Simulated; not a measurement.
Reactions of CH$_{6}$B$_{2}$O, SMILES `BCBO`.

Gas-phase electronic energies from the program, PBE0-D4/def2-TZVP geometries. CBS: MP2 limit from def2 TZ/QZ plus the TZ coupled-cluster correction, frozen cores. This one scheme is used for every species. Functionals use def2-TZVPP. B3LYP here is the variant with VWN-RPA as its local correlation; programs differ in this. Each species was taken in one conformer, which may not be the lowest.

| reaction | CCSD(T)/CBS(def2) (eV) |
| --- | --- |
| `BCBO` + `C=NC(=C)C` → `BCB(C)O` + `C=CN=C` | -0.40 |
| `BCBO` + `CB(C)S` → `OBS` + `BCB(C)C` | 0.18 |
| `BCBO` + `COB(O)Cl` → `BCBCl` + `COB(O)O` | 0.02 |
| `BCBO` + `[SiH3]CBS` → `BCBS` + `OBC[SiH3]` | ? |
| `BCBO` + `CC` → `CCCBO` + BH₃ | ? |
| `BCBO` + `CO[SiH2]N` → `BN[SiH2]OC` + `CBO` | ? |
| `BCBO` + CH₃OH → `COBO` + `BC` | -1.27 |
| `BCBO` + CH₃NH₂ → `CNBO` + `BC` | -1.09 |
| `BCBO` + CH₃NH₂ → `BNC` + `CBO` | -1.50 |
| `BCBO` + `CC(=N)S` → `CC(=N)SBO` + `BC` | -0.51 |

Fill in the missing values. (An estimate is asked.)

The calculation gave: `BCBO` + `[SiH3]CBS` → `BCBS` + `OBC[SiH3]`: -0.01 eV; `BCBO` + `CC` → `CCCBO` + BH₃: +0.70 eV; `BCBO` + `CO[SiH2]N` → `BN[SiH2]OC` + `CBO`: -1.25 eV.

Largest T1 diagnostic: 0.014, for `CC(=N)SBO`.

Wall times of runs on species here (4 to 15 atoms): PBE0-D4/def2-TZVPP single point (27 runs), 0.45 to 9.6 s each; PBE0-D4/def2-TZVP vibrational analysis (20 runs), 3.5 s to 5.5 min each. They ran on 2 to 4 threads of various AMD EPYC, Arm Neoverse and Intel Xeon processors (where recorded). Some hosts were shared, and the program was a development build.
